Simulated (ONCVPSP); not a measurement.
## Building the ONCV potential for chromium (Cr) (PBE, scalar-relativistic).

* Element: Cr
* Generator: ONCVPSP 4.0.1
* Type: optimised norm-conserving Vanderbilt (ONCV)
* Functional: PBE
* Relativity: scalar-relativistic
* Frozen core: [Ne] 3s2
* Valence charge: 12
* Reference configuration: 3p6 3d5 4s1
* Partial waves: 4s: rc 2.10 bohr, ncon 4, nbas 9, qcut 3.4 1/bohr, 2 projectors, debl 3.9 Ha; 3p: rc 1.00 bohr, ncon 4, nbas 8, qcut 8.8 1/bohr, 2 projectors, debl 0.6 Ha; 3d: rc 2.20 bohr, ncon 5, nbas 10, qcut 6.4 1/bohr, 2 projectors, debl 3 Ha; f scattering state at 0.03 Ha: rc 1.80 bohr, ncon 3, nbas 6, qcut 6.3 1/bohr, 2 projectors, debl 1.8 Ha
* Local potential: polynomial inside 0.85 bohr (lpopt 3, dvloc0 0 Ha)
* Core correction: polynomial model core, fcfact 0.2

In the p channel the program set the typed energies aside and used -1.670, 0.250 Ha.

All-electron outer shells of the reference configuration (PBE, scalar-relativistic, ld1.x):

```csv
shell,level (eV),outermost node (bohr),outermost maximum (bohr)
3s,-73.99,0.36,0.78
3p,-45.44,0.33,0.80
4s,-4.01,1.12,2.74
3d,-2.91,–,0.84
```

(1) Estimate the cutoffs (Ha) at which the residual kinetic energy of the hardest occupied pseudo-wave falls to 1 and 0.1 mHa per electron.

(2) What does a ghost test show?

(3) Which valence shell sets the plane-wave cutoff?

## Answers

(1) 25 Ha and 116 Ha.

(2) Ghosts flagged at negative energy: s at -64.1 eV; GHOST(+) flags only above 600 eV. A true bound ghost makes a file unfit for plane-wave use.

(3) 3p: 25 Ha for 1 mHa per electron, against 19 Ha for 3d.

Its largest configuration-test error is +59 meV (3p6 3d4 4s1 4p1). 1 of 4 tests not solved or not reliable.

Run time: the ONCVPSP run behind this took 6.6 s on one thread (processor not recorded).
